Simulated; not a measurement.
The numbers below are computed, except where a source is named.
Q: These are the eigenvalues of the occupied orbitals of an atom or ion with whole-number occupations (hartree). Level of theory: scalar-relativistic Kohn-Sham, PBEsol, spin-polarised, spherical densities, finite nucleus; Fermi nuclear charge, rms radius of each element as measured or else 0.836 A^(1/3) + 0.57 fm (a radial shooting solver on a logarithmic mesh with Libxc functionals).

orbital  eigenvalue
1s down   -4729.731
1s up     -4729.730
2s up     -900.4835
2s down   -900.4824
2p up     -737.3418
2p down   -737.3407
3s up     -231.7274
3s down   -231.6993
3p up     -186.8815
3p down   -186.8521
3d up     -150.3606
3d down   -150.3372
4s up     -61.71475
4s down   -61.69581
4p up     -47.08111
4p down   -47.06466
4d up     -33.19840
4d down   -33.18014
4f up     -18.80944
4f down   -18.78159
5s up     -15.26731
5s down   -15.17725
5p up     -10.64406
5p down   -10.52874
5d up      -5.99852
5d down    -5.86159
6s up      -3.53623
6s down    -3.41065
6p up      -2.36520
6p down    -2.27255
5f up      -1.75257

Which element is it, and in what charge state? The configuration may be excited. Open shells, if any, are filled with parallel spins first.

A: Z = 96, curium, charge +4: Cm4+ in [Rn] 5f6. The list shows which subshells hold electrons but not how many an open one holds; the 1s level, -4729.7 hartree, gives Z - s = 97.3 by -(Z - s)^2/2, which with screening and relativity narrows Z to a few neighbours, and the depths of the outer levels then fix element, charge and occupations together.

Cost: the calculation behind this needed 0.5 s of wall time on one thread (processor not recorded).
